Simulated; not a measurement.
Geometry (Å), basis def2-TZVPD:
```xyz
3

Bi     0.11209    -0.62634     0.77367
I      2.05490     0.86234    -0.61514
I     -2.23043     0.11852    -0.59647
```

Output of a run of the program:

```
WARN dft: RAYON_NUM_THREADS=1 ignored (pool sized by the plan → 1); use --threads N
Functional definition: SVWN5
integrals: 0.10 GiB planned
1201 factors; their error is unknown
mean field: 0.66 GiB planned
mean field evaluation 1: about -22004.2637 eV, gradient 3.3e1 eV
mean field evaluation 2: about -21963.8207 eV, gradient 1.1e2 eV
mean field evaluation 4: about -22007.5706 eV, gradient 1.4e1 eV
mean field evaluation 8: about -22008.2220 eV, gradient 6.9e-2 eV
mean field evaluation 16: about -22008.2045 eV, gradient 1.2e-4 eV
mean field evaluation 32: about -22002.6543 eV, gradient 3.1e0 eV
mean field -22008.20446981 eV, -808.7865965689 hartree, gradient 1.0e-5 eV, S^2 0.000000; 3 other end points of the search recorded, 0 dependent functions left out
reference -22008.20450295 eV, -808.7865977866 hartree; 36, 36 occupied and 138, 138 virtual orbitals, 1201 factors
Total energy: -22008.20450295 eV, -808.7865977866 hartree
```

**Question.** Write an input that produces this run.

**Answer.** Several could match; the one computed here: 
Input:
```yaml
crystal:
  periodic: [false, false, false]
  atoms:
    - {symbol: Bi, position_ang: [0.11208710, -0.62633752, 0.77367491]}
    - {symbol: I, position_ang: [2.05489889, 0.86234499, -0.61513851]}
    - {symbol: I, position_ang: [-2.23043152, 0.11852320, -0.59646559]}
basis:
  gaussian:
    orbitals: def2-TZVPD
hamiltonian:
  xc: {name: SVWN5}
total_charge: 1
```
